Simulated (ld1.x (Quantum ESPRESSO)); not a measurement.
Logarithmic derivatives: oxygen (O), ultrasoft

```json
{
 "Element": "oxygen",
 "Generator": "ld1.x (Quantum ESPRESSO) 7.5",
 "Type": "ultrasoft",
 "Functional": "PBE",
 "Relativity": "scalar-relativistic",
 "Frozen core": "[He]",
 "Valence charge": "6",
 "Reference configuration": "2s2 2p2 (charge +2)",
 "Partial waves": "2s (bound): rcut 0.75, rcutus 0.95 bohr; 2s channel at -3.95 Ry: rcut 0.75, rcutus 0.95 bohr; 2p (bound): rcut 1.65, rcutus 2.05 bohr; 2p channel at -2.7 Ry: rcut 1.65, rcutus 2.05 bohr; 3d channel at 0.15 Ry: rcut 1.45, rcutus 2.00 bohr",
 "Local potential": "all-electron potential smoothed inside 1.90 bohr (lloc = -1)",
 "Core correction": "none",
 "Augmentation charge": "built from norm-conserving waves at rcut, not smoothed further"
}
```

The phase is arctan(r·u′/u) with u = r·R(r), unwrapped; energies in Ry, scanned from -6 to 5 Ry. A pole is an energy at which the radial function vanishes at the test radius. The pseudo phase is shifted by a multiple of π to meet the all-electron one at the reference energy, and phase errors are pseudo minus all-electron; the curves can meet again beyond the range given. Levels narrower than the energy grid can be missing from the lists of poles.

```json
{"channel": "s", "radius (bohr)": "2.26", "reference energy (Ry)": "-4.29", "poles, all-electron": "-4.14, 3.37", "poles, pseudo": "-4.14, 2.46", "unbroken range about the reference energy with phases within 0.05 rad": "below -0.9", "phase error 1 Ry above the reference energy (rad)": "-0.000"}
{"channel": "p", "radius (bohr)": "2.26", "reference energy (Ry)": "-3.18", "poles, all-electron": "-3.01, 3.35", "poles, pseudo": "-3.00, -0.88", "unbroken range about the reference energy with phases within 0.05 rad": "below -2.2", "phase error 1 Ry above the reference energy (rad)": "-0.045"}
{"channel": "d", "radius (bohr)": "2.26", "reference energy (Ry)": "0.15", "poles, all-electron": "2.05", "poles, pseudo": "2.09", "unbroken range about the reference energy with phases within 0.05 rad": "below 4.2", "phase error 1 Ry above the reference energy (rad)": "+0.002"}
```

The ghost test of this file was not conclusive. Its overlap operator is not positive definite in a basis up to 400 Ry (lowest eigenvalue s -0.28), so the file is unfit for use: the generalised eigenproblem breaks down once the basis is large enough, and its test numbers describe a broken file.

Phases in the s channel:

```tsv
E (Ry)	all-electron	pseudo
-6.00	1.326	1.325
-5.74	1.311	1.311
-5.48	1.292	1.292
-5.22	1.264	1.264
-4.96	1.215	1.215
-4.70	1.094	1.094
-4.44	0.147	0.146
-4.18	-1.525	-1.524
-3.92	-1.692	-1.692
-3.66	-1.755	-1.755
-3.40	-1.794	-1.794
-3.14	-1.826	-1.827
-2.88	-1.857	-1.857
-2.62	-1.888	-1.889
-2.36	-1.924	-1.925
-2.10	-1.966	-1.968
-1.84	-2.018	-2.021
-1.58	-2.085	-2.092
-1.32	-2.176	-2.190
-1.06	-2.307	-2.335
-0.80	-2.504	-2.562
-0.54	-2.804	-2.917
-0.28	-3.214	-3.383
-0.02	-3.635	-3.807
0.24	-3.955	-4.097
0.50	-4.166	-4.280
0.76	-4.306	-4.400
1.02	-4.402	-4.484
1.28	-4.472	-4.546
1.54	-4.525	-4.595
1.80	-4.567	-4.634
2.06	-4.601	-4.668
2.32	-4.629	-4.697
2.58	-4.653	-4.724
2.84	-4.675	-4.750
3.10	-4.694	-4.775
3.36	-4.712	-4.800
3.62	-4.728	-4.826
3.88	-4.744	-4.855
4.14	-4.759	-4.887
4.40	-4.774	-4.925
4.66	-4.789	-4.971
4.92	-4.805	-5.032
```

The run behind this took 0.49 s of wall time on one thread (processor not recorded).
